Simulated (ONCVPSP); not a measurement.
Before and after: ONCV potential for radium

| Property | Result |
| --- | --- |
| Element | Ra |
| Generator | ONCVPSP 4.0.1 |
| Type | optimised norm-conserving Vanderbilt (ONCV) |
| Functional | PBE |
| Relativity | scalar-relativistic |
| Frozen core | [Xe] 4f14 5d10 |
| Valence charge | 10 |
| Reference configuration | 6s2 6p6 7s2 |
| Partial waves | 6s+7s: rc 2.55 bohr, ncon 4, nbas 7, qcut 4.5 1/bohr, 2 projectors; 6p: rc 3.10 bohr, ncon 5, nbas 8, qcut 3.6 1/bohr, 1 projector; d scattering state at 0.03 Ha: rc 2.75 bohr, ncon 3, nbas 7, qcut 3.8 1/bohr, 1 projector |
| Local potential | polynomial inside 2.00 bohr (lpopt 5, dvloc0 0 Ha) |
| Core correction | polynomial model core, fcfact 0.75 |

In the d channel the program set the typed energies aside and used 0.050 Ha.

Change: all radii but the core radius scaled by about 1.23 (s 3.14, p 3.82, d 3.40 bohr); local potential polynomial inside 2.46 bohr (lpopt 5, dvloc0 0 Ha).

Cutoffs: the cutoffs (Ha) at which the residual kinetic energy of the hardest occupied pseudo-wave falls to 1 and 0.1 mHa per electron; they do not see the model core or the augmentation charge, which bear on the density cutoff. Errors are all-electron minus pseudo energies relative to the spin-unpolarised reference configuration.

Task: How do hardness, ghosts and transferability respond?

Result: The potential gets softer (7.5 Ha and 9.1 Ha → 5.2 Ha and 7.1 Ha); of the 4 tests that both files solve, the error grows in 1 and shrinks in 1 by more than 15 % and 0.3 meV (median size 1.9 → 1.4 meV); neither file shows a bound ghost. A larger radius leaves more room for a smooth pseudo-wave, so fewer plane waves are needed.

| quantity | base | changed |
| --- | --- | --- |
| cutoff, loose | 7.5 Ha | 5.2 Ha |
| cutoff, tight | 9.1 Ha | 7.1 Ha |
| loose cutoff by channel | s 7.5 Ha, p 3.8 Ha | s 5.2 Ha, p 3.7 Ha |
| bound ghosts | none | none |
| GHOST(+) flags under 300 eV | s at 64.2 eV | none |
| error for 6s2 6p6 7s1, meV [ΔE 5.45 eV] | -0.9 | -0.9 |
| error for 6s2 6p6 7s0, meV [ΔE 15.59 eV] | -2.9 | -2.0 |
| error for 6s2 6p6 7s1.5, meV [ΔE 2.17 eV] | -0.4 | -0.4 |
| error for 6s2 6p6 6d1 7s1, meV [ΔE 1.98 eV] | -3.6 | -4.9 |
| rms error of d²Exc/dni dnj with the model core, mHa | 1.05 | 1.97 |

Cost: of two timed runs behind this, the shorter needed 4.1 s of wall time and the longer 4.2 s, on one thread (processor not recorded).
